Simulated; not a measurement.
Fr72+, configuration [Ne] 3s2 3p3 (the NIST ground configuration).

Method: Dirac Kohn-Sham, PBE, spin-unpolarised, spherical densities, finite nucleus; open shells fill j = l - 1/2 first; Fermi nuclear charge, rms radius 5.6951 fm; computed with a radial shooting solver on a logarithmic mesh with Libxc functionals.

Energy parts (Ry):
total: -35599.3576
kinetic: 44430.0990
electron-nucleus: -82622.5587
Hartree: 2999.0422
exchange-correlation: -405.9402

Orbitals (lengths in bohr, moments of r in powers of bohr):
orbital,occ.,eigenvalue (Ry),<r>,<r^4>
1s1/2,2,-7905.708,0.01480,2.622e-07
2s1/2,2,-1814.193,0.06086,0.00003476
2p1/2,2,-1769.871,0.04956,0.00002004
2p3/2,4,-1551.358,0.05882,0.00003419
3s1/2,2,-728.4510,0.1490,0.0009611
3p1/2,2,-712.0547,0.1390,0.0007890
3p3/2,1,-653.2502,0.1529,0.001116
3d3/2,0,-632.4101,0.1302,0.0006393
3d5/2,0,-619.1510,0.1344,0.0007083
4s1/2,0,-386.8259,0.2794,0.01074

The highest occupied level is 3p3/2 at -8887.9 eV. The electron density at the nucleus is 4.078e+06 e/bohr^3. The density falls to 0.001 e/bohr^3 at r = 0.47 bohr. Summed over all electrons, <r^2> = 0.1557 bohr^2, which gives a Langevin (diamagnetic) susceptibility term of -0.123 x 10^-6 cm^3/mol.

Time and hardware: the calculation behind this took 0.05 s on one thread (processor not recorded).
